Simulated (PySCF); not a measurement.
# Löwdin shares of the frontier orbitals

Compound: (H2Al-mu-Et)2, C4H14Al2.
Geometry (PBE0-D3(BJ)/def2-SVP, Å), atoms numbered from 1 in this order:
```xyz
20
C4H14Al2 angstrom
Al    -0.8213   -1.2020   -0.2177
H     -0.0702   -2.5882   -0.0319
H     -2.3802   -1.0610   -0.4913
C     -0.3847   -0.0733    1.5761
C     -1.0905    1.0446    2.3582
Al     0.0938    1.1556   -0.1136
H      1.5569    1.6954    0.1799
H     -1.1413    2.0977   -0.4510
C      0.3143   -0.2256   -1.7528
C      1.7326   -0.7759   -1.9263
H     -0.8958   -1.0150    1.8726
H      0.6414   -0.2309    1.9526
H     -0.5999    2.0252    2.2274
H     -1.0924    0.8400    3.4403
H     -2.1315    1.1658    2.0253
H     -0.4009   -0.8212   -2.3604
H      0.2146    0.7440   -2.2855
H      1.8229   -1.7871   -1.5031
H      2.0233   -0.8309   -2.9873
H      2.4715   -0.1432   -1.4123
```

The calculation used TDDFT PBE0/def2-SVPD, vertical, gas phase, core orbitals frozen in the response in PySCF 2.14.0, density-fitted response routines.

Kohn–Sham orbitals with the atoms that hold most of them (Löwdin shares over 4%, at most four atoms; ? is withheld):

```csv
orbital,ε (eV),atoms
LUMO+2,0.44,"Al1 33%, Al6 16%, C10 8%, H16 5%"
LUMO+1,0.23,"Al1 32%, Al6 14%, H3 8%, C4 7%"
LUMO,-0.12,"Al1 15%, Al6 14%, C4 10%, H11 8%"
HOMO,?,?
HOMO-1,-8.04,?
HOMO-2,-8.29,"Al1 22%, H3 21%, Al6 12%, H2 12%"
HOMO-3,-8.80,"Al1 19%, Al6 16%, H2 15%, H7 13%"
```

**Question.** Give the leading atoms of the HOMO-1.

**Answer.** Al6 (bonded to 2 C and 2 H) 20%; H8 (bonded to Al) 17%; Al1 (bonded to 2 C and 2 H) 12%; H7 (bonded to Al) 10%. By element: aluminium 32%, hydrogen 27% or more.

**Question.** Give the leading atoms of the HOMO.

**Answer.** C9 (bonded to 2 Al, C and 2 H) 19%; C4 (bonded to 2 Al, C and 2 H) 17%; Al6 (bonded to 2 C and 2 H) 12%; Al1 (bonded to 2 C and 2 H) 9%. By element: carbon 36% or more, aluminium 21%.

**Question.** What is the HOMO energy, and the HOMO–LUMO gap?

**Answer.** ε(HOMO) = -7.82 eV; the gap is 7.70 eV (0.2829 hartree).

**Question.** How does S1 compare with the orbital gap of 7.70 eV?

**Answer.** S1 is at 6.55 eV (f = 0.0008), 1.15 eV below the gap, made of HOMO→LUMO (96%). 

**Question.** One configuration dominates each of S1, S2, S3, S4 and S5. Which, and how do the shares of the two leading atoms of either orbital change from the occupied to the empty one?

**Answer.** 
- S1 (6.55 eV, f 0.0008), HOMO→LUMO (96%): C9 19% → at most 9%, C4 17% → 10%, Al1 9% → 15%, Al6 12% → 14%
- S2 (6.78 eV, f 0.0074), HOMO-1→LUMO (95%): Al6 20% → 14%, H8 17% → at most 9%, Al1 12% → 15%
- S3 (6.95 eV, f 0.036), HOMO→LUMO+1 (89%): C9 19% → at most 8%, C4 17% → 7%, Al1 9% → 32%, Al6 12% → 14%
- S4 (7.01 eV, f 0.0024), HOMO-2→LUMO (87%): Al1 22% → 15%, H3 21% → at most 9%, Al6 12% → 14%
- S5 (7.14 eV, f 0.034), HOMO-1→LUMO+1 (80%): Al6 20% → 14%, H8 17% → at most 8%, Al1 12% → 32%

Löwdin shares depend on the basis, the more so with diffuse functions.

Time and hardware: the TDDFT PBE0/def2-SVPD run behind this (20 atoms in its input) took 62 s of wall time on one thread of Arm Neoverse V1, with a peak memory of 0.99 GiB. The host was shared with other jobs, which can slow a run.
